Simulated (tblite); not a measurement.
C6H9S (doublet state).
SMILES with atom numbers: `[CH:1]#[C:2][C@@H:3]([CH2:4][CH3:5])[CH2:6][S:7]` (hydrogens: H8 on C1; H9 on C3; H10, H11 on C4; H12, H13, H14 on C5; H15, H16 on C6)

Structure used (GFN2-xTB), in Å, numbered top down from 1:
```xyz
16
C6H9S angstrom
C      1.8145    1.5597   -0.9157
C      1.1986    0.7708   -0.2592
C      0.4526   -0.2112    0.5052
C     -1.0144   -0.2490    0.0557
C     -1.7364    1.0544    0.3685
C      1.1235   -1.5808    0.3223
S      0.4250   -2.8371    1.3994
H      2.3498    2.2648   -1.4784
H      0.4964    0.0621    1.5666
H     -1.5095   -1.0782    0.5675
H     -1.0530   -0.4429   -1.0192
H     -1.2372    1.8900   -0.1175
H     -2.7636    1.0105    0.0149
H     -1.7503    1.2381    1.4409
H      2.1888   -1.5161    0.5534
H      1.0076   -1.9262   -0.7071
```

Calculated harmonic vibrations of the isolated species, GFN2-xTB (tblite), most abundant isotopes, no scaling. Against measured fundamentals such values can be off by several per cent, at times by over 20. One conformer, not necessarily the lowest. Open shells enter through the occupations alone, without spin polarisation, and single modes of such species can be off by tens of per cent.

Harmonic wavenumbers (cm⁻¹): 77.7, 84.5, 124.9, 156.4, 229.6, 242.5, 269.7, 396.5, 467.4, 475.5, 655.8, 665.5, 771.7, 789.7, 812.4, 901.0, 988.6, 1032.6, 1055.9, 1092.3, 1115.8, 1167.5, 1200.3, 1241.1, 1262.8, 1303.7, 1337.9, 1413.0, 1415.7, 1481.1, 1499.6, 1503.0, 2283.0, 2914.9, 2954.3, 2965.1, 2965.9, 2978.0, 3030.9, 3036.6, 3042.3, 3396.2.

A = 3060, B = 1355, C = 986.0 MHz; mass 113.042 u (most abundant isotopes); point group C1, symmetry number 1; spin multiplicity 2.

Q: What is the zero-point energy?

A: ½Σν̃ = 28399 cm⁻¹ = 81.20 kcal/mol.

Q: Give the ideal-gas entropy at 298.15 K and 1 bar in the rigid-rotor, harmonic-oscillator model (classical rotation).

A: Translation 40.11, rotation 28.75, vibration 23.21, spin (R ln 2) 1.38: S = 93.4 cal/(mol K).

Q: And Cp and H(298.15 K) − H(0)?

A: Cp = 32.51 cal/(mol K), of which vibrations give 24.56 (their classical limit is 42 R = 83.5); H(298.15 K) − H(0) = 6.11 kcal/mol without the zero-point energy, 3.74 from vibrations.

Q: How do the functions run with temperature in this model?

A: 
```
T (K)  S (cal/(mol K))  Cp (cal/(mol K))  H − H(0) (kcal/mol)  G − H(0) (kcal/mol)  ln q(vib)
  150             75.6              21.1                 2.16                -9.18       2.19
  250             88.1              28.7                 4.64               -17.38       4.34
  400            104.1              40.4                 9.83               -31.82       7.51
  600            123.0              52.8                19.23               -54.58      11.63
  900            146.9              65.0                37.05               -95.18      17.45
```

q(vib) and H(0) count from the zero-point level.

Q: Which modes carry the vibrational entropy at 298.15 K?

A: 77.7 cm⁻¹: 3.95; 84.5 cm⁻¹: 3.78; 124.9 cm⁻¹: 3.02; 156.4 cm⁻¹: 2.59; 229.6 cm⁻¹: 1.88; 242.5 cm⁻¹: 1.78 cal/(mol K); the other 36 give 6.19 together.

Q: What must be added to the electronic energy to get the Gibbs energy at 298.15 K and 1 bar?

A: ZPE + [H(298.15 K) − H(0)] − T·S = 81.20 + 6.11 − 27.86 = 59.45 kcal/mol.

Q: Blend soft modes into free rotors: weight 1/[1 + (100 cm⁻¹/ν̃)⁴] for the oscillator and the rest for a rotor with moment μB/(μ + B), μ = h/(8π²ν), B = 10⁻⁴⁴ kg m². What vibrational entropy results?

A: 21.96 cal/(mol K) in place of 23.21, which changes −T·S at 298.15 K by +0.37 kcal/mol.

Hindered rotation and anharmonicity are outside this model. Other conformers, if any are populated, would add a mixing term that is left out. The structure is chiral; the term R ln 2 for an equal mix with its mirror image is left out.

The run took 0.42 s of wall time on one thread, Arm Neoverse V2 (aarch64), no GPU (shared host). This covers the Hessian and the dipole derivatives.
